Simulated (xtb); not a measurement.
sulfur monoxide (OS), triplet, from a rough starting geometry.

Input for xtb:
```
$ xtb mol.xyz --gfn 2 --uhf 2 --opt vtight --json

# file mol.xyz
2

O      0.01516283    -0.04991420    -0.81108363
S      0.01237945     0.01245800     0.74344473
```

What does this run give for the dipole moment, total energy at the end of the optimisation?


* **dipole moment**: 1.83 D
* **total energy at the end of the optimisation**: -7.2350 Eh
